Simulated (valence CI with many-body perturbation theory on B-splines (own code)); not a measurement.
Md¹⁸⁺: one-electron terms

Calculated by configuration interaction combined with many-body perturbation theory (CI+MBPT): five valence electrons over a frozen Dirac-Fock core [Xe] 4f14 5d10, a basis of 7 s, 7 p, 7 d, 7 f, 4 g, 2 h functions for each j, with the one-electron correlation potential Σ1 (screened to all orders), the two-electron term Σ2, the three-electron term Σ3, Breit, model QED; selected single and double excitations, second order for the rest, scaled by the run's own slope (own B-spline code, finite nucleus).

No measured levels were compared; by estimate terms of the open shell hold to a few per cent of their energy, and close levels can change places; configurations with another count of f electrons can be misplaced by thousands of cm⁻¹. Among the levels kept, up to 1400 cm⁻¹ of a level comes from second order outside the variational space, and about a tenth of that is noise between levels of different J, which matters for small intervals.

These are the spectroscopic orbitals of the CI (the correlating ones are not listed), shaped by the core and the other valence electrons. h is the expectation value of the core's Dirac-Fock operator, without the valence repulsion; Σ1 is computed up to l = 3 at one energy for each symmetry, that of its lowest orbital but kept below the first core excitation, so for empty shells it is not the orbital's own correlation shift; Breit and QED include the response of the core.

```csv
Orbital,h (hartree),Σ1 (cm⁻¹),Breit (cm⁻¹),QED (cm⁻¹),⟨r⟩ (bohr)
6s1/2,-17.83,-23725,2965,2734,1.042
7s1/2,-11.008,-7317,1387,1244,1.702
8s1/2,-7.5127,-3382,732,664,2.526
6p1/2,-16.514,-23521,4628,360,1.086
7p1/2,-10.327,-7136,2065,158,1.790
8p1/2,-7.1257,-3434,1127,88.3,2.633
6p3/2,-15.098,-20126,1852,419,1.198
7p3/2,-9.6356,-6575,877,197,1.925
8p3/2,-6.7296,-3253,599,113,2.794
6d3/2,-13.093,-14374,1178,-127,1.325
7d3/2,-8.5879,-5637,624,-64.6,2.096
8d3/2,-6.1043,-2969,373,-38.0,3.021
6d5/2,-12.846,-13139,657,-41.7,1.355
7d5/2,-8.46,-5292,355,-20.8,2.131
8d5/2,-6.0282,-2817,223,-12.1,3.062
5f5/2,-17.377,-22000,-10.7,-429,0.7996
6f5/2,-10.454,-8080,114,-134,1.560
5f7/2,-17.239,-20913,-750,-322,0.8099
6f7/2,-10.391,-7963,-141,-97.3,1.572
5g7/2,-11.761,,-590,-102,1.076
5g9/2,-11.758,,-728,-90.7,1.077
```

Among the shells of the start configuration 5f3 6s2, Σ1 is largest in size for 6s1/2, where it is 0.61 % of h.

Lowest root of each symmetry, sizes in configuration state functions:

```csv
J,Parity,Roots,Reference,Variational,Second order,Change by selected CI (cm⁻¹),Change by second order (cm⁻¹)
1/2,even,11,73,31999,1606142,-10240,-125
3/2,even,21,131,32000,2907680,-11152,-333
5/2,even,26,164,31983,3895152,-11273,-549
7/2,even,27,171,31628,4572464,-9067,-513
9/2,even,28,160,31159,4946052,-9284,-591
11/2,even,24,128,30285,4680093,-8783,-549
13/2,even,18,91,30583,4052192,-8973,-475
15/2,even,15,55,31783,3756496,-9523,-385
17/2,even,9,29,31974,2556342,-10192,-244
19/2,even,4,10,31503,1800671,-10943,-88
21/2,even,2,3,26387,984136,-11346,-39
1/2,odd,6,58,31998,2014421,-19243,-165
3/2,odd,11,110,31990,2362016,-17720,-312
5/2,odd,13,141,31981,2916042,-18104,-520
7/2,odd,13,152,31987,3580069,-17029,-663
9/2,odd,12,144,31994,5724443,-16232,-487
11/2,odd,9,122,31997,5295972,-15986,-534
13/2,odd,6,89,31992,4379431,-16334,-453
15/2,odd,4,64,31987,3110104,-16921,-257
17/2,odd,1,37,24752,1505390,-18077,-70
```

Timing: the run behind this took 27 min of wall time on one thread of Intel Xeon at 2.3 GHz. The host was shared with other jobs.
